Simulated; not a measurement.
Reaction R1 → P1, each structure at its B3LYP-D3(BJ)/def2-TZVP stationary point, reached from a drawn start; harmonic modes at that level show minima.
P1, C6H6 (SMILES C#CCC=C=C) (charge 0, multiplicity 1):
```xyz
12

C      2.660     0.536     0.318
C      1.518     0.147    -0.168
C      0.371    -0.242    -0.641
C     -0.755    -0.784     0.218
C     -1.993    -0.032     0.051
C     -3.004     0.596    -0.105
H      2.822     1.563     0.624
H      3.491    -0.152     0.429
H      0.181    -0.180    -1.709
H     -0.452    -0.772     1.267
H     -0.939    -1.831    -0.047
H     -3.900     1.151    -0.236
```
R1, C6H6 (SMILES c1ccccc1) (charge 0, multiplicity 1, Z-matrix in Å and degrees):
```
C
H 1 1.0826
C 1 1.3905 2 120.00
H 3 1.0826 1 120.00 2 0.00
C 3 1.3905 4 120.00 1 180.00
H 5 1.0826 3 120.00 4 0.00
C 1 1.3905 2 120.00 3 -180.00
H 7 1.0826 1 120.00 2 0.00
C 7 1.3905 8 120.00 1 -180.00
H 9 1.0826 7 120.00 8 0.00
C 9 1.3905 10 120.00 7 180.00
H 11 1.0826 9 120.00 10 0.00
```

P less R. No zero-point or thermal terms. One arrangement of each flexible species, with no search for the lowest.

Cores are frozen in the correlated methods. CBS: X⁻³ extrapolation of the correlation energy, Hartree–Fock from the larger set.

Codes used: unnamed code (Gaussian basis) for Hartree–Fock, density functionals and correlated methods. All values are computed, each at the level named.

**Question.** Estimate the reaction energy that MP2/CBS(cc-pVTZ, cc-pVQZ) + ΔCCSD(T)/cc-pVTZ returns for this input.

**Answer.** 3.62 eV

**Question.** Estimate the reaction energy that CAM-B3LYP/def2-TZVPP returns for this input.

**Answer.** 3.64 eV

**Question.** What reaction energy does MP2/cc-pVTZ give?

**Answer.** 3.87 eV

The program is a first-principles code.
